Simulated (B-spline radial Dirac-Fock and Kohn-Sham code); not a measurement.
## Binding energies of U⁵⁺ at several levels of theory

System: U⁵⁺ in the configuration 1s2 2s2 2p6 3s2 3p6 3d10 4s2 4p6 4d10 4f14 5s2 5p6 5d10 5f1 6s2 6p6.

The density-functional columns are spherical, spin-unpolarised Dirac-Kohn-Sham results without Breit or QED terms: −ε is minus the orbital energy of the initial state and ΔSCF the difference of two total energies. The reference in the last column comes from Dirac-Fock ΔSCF + Breit + QED. All numbers are from a B-spline atomic structure program, in eV; a selection of levels is shown. The Kohn-Sham columns are given as differences from the reference. For the 1s level of heavy atoms much of the gap between ΔSCF and the reference is the Breit and QED part, -735.9 eV here; for other levels the error of the functional can be larger.

```
     level  LDA −ε − DF  LDA ΔSCF − DF  PBE −ε − DF  PBE ΔSCF − DF  Dirac-Fock
    K (1s)        -41.0         +731.5        +43.7         +819.3    115657.6
   L1 (2s)       -187.9          -37.1       -174.1          -23.7     21830.6
L2 (2p1/2)       -114.6          +82.4       -107.7          +89.2     21014.9
L3 (2p3/2)       -155.5           -2.1       -152.6           +0.6     17233.2
   M1 (3s)       -118.5          -70.8       -114.9          -67.3      5624.5
M2 (3p1/2)        -93.9          -42.2        -92.3          -40.7      5256.2
M3 (3p3/2)        -95.5          -50.8        -95.0          -50.4      4377.2
M4 (3d3/2)        -70.6          -17.1        -70.9          -17.4      3797.1
M5 (3d5/2)        -73.6          -22.4        -73.8          -22.8      3621.1
   N1 (4s)        -71.7          -48.8        -69.9          -47.1      1515.8
N2 (4p1/2)        -61.1          -38.1        -60.2          -37.3      1349.3
N3 (4p3/2)        -59.7          -38.7        -58.9          -37.9      1118.1
N4 (4d3/2)        -44.8          -23.6        -44.7          -23.5       852.0
N5 (4d5/2)        -44.6          -23.9        -44.5          -23.8       809.5
N6 (4f5/2)        -23.2           -1.8        -23.7           -2.3       457.7
N7 (4f7/2)        -23.6           -2.4        -24.0           -2.9       447.0
   O1 (5s)        -28.5          -15.8        -28.8          -16.0       393.3
O2 (5p1/2)        -22.5          -10.1        -22.9          -10.5       326.3
O3 (5p3/2)        -23.1          -11.6        -23.1          -11.7       271.9
O4 (5d3/2)        -11.1           -0.5        -11.3           -0.7       169.9
O5 (5d5/2)        -11.1           -0.7        -11.3           -0.9       161.6
 O6,7 (5f)         -5.6           +2.6         -5.8           +2.3       60.72
   P1 (6s)         -9.5           -2.1         -9.9           -2.5       108.3
P2 (6p1/2)         -5.4           +1.6         -5.7           +1.2       85.25
P3 (6p3/2)         -5.0           +1.3         -5.3           +1.0       74.13
```

Values without a named source are computed, but for edge energies of neutral atoms, which are taken from tables.
